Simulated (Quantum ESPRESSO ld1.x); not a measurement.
Task: The mean radii <r> (bohr) of the occupied orbitals of an atom or ion are listed with their occupations. All-electron calculation, scalar-relativistic Kohn-Sham, LDA (Slater exchange, Perdew-Zunger correlation), spin-polarised, spherical densities, point nucleus. Program: ld1.x of Quantum ESPRESSO 7.5.

| orbital | occ. | <r> |
|---|---|---|
| 1s up | 1 | 0.01456 |
| 1s down | 1 | 0.01456 |
| 2s up | 1 | 0.06119 |
| 2s down | 1 | 0.06119 |
| 2p up | 3 | 0.05641 |
| 2p down | 3 | 0.05641 |
| 3s up | 1 | 0.1579 |
| 3s down | 1 | 0.1579 |
| 3p up | 3 | 0.1612 |
| 3p down | 3 | 0.1612 |
| 3d up | 5 | 0.1463 |
| 3d down | 5 | 0.1463 |
| 4s up | 1 | 0.3440 |
| 4s down | 1 | 0.3440 |
| 4p up | 3 | 0.3690 |
| 4p down | 3 | 0.3689 |
| 4d up | 5 | 0.3844 |
| 4d down | 5 | 0.3844 |
| 4f up | 7 | 0.3876 |
| 4f down | 7 | 0.3876 |
| 5s up | 1 | 0.7304 |
| 5s down | 1 | 0.7301 |
| 5p up | 3 | 0.8242 |
| 5p down | 3 | 0.8230 |
| 5d up | 5 | 0.9898 |
| 5d down | 5 | 0.9841 |
| 6s up | 1 | 1.605 |
| 6p up | 3 | 1.903 |
| 6p down | 1 | 1.910 |
| 6d up | 1 | 2.523 |

Name the element and its charge. Open shells, if any, are filled with parallel spins first.

Result: Z = 88, radium, charge +4: Ra4+ in [Xe] 4f14 5d10 6s1 6p4 6d1. The 1s radius gives Z: for a bare nucleus <r> = (2 gamma + 1)/(2Z) with gamma = sqrt(1 - (Z/c)^2), 0.01439 bohr for Z = 88, and screening makes it slightly larger (0.01456 here). The occupations add up to 84, and the charge is Z minus that.

Timing: the calculation behind this took 0.93 s (wall time) on one thread of Intel Xeon at 2.6 GHz. The host was shared with other jobs.
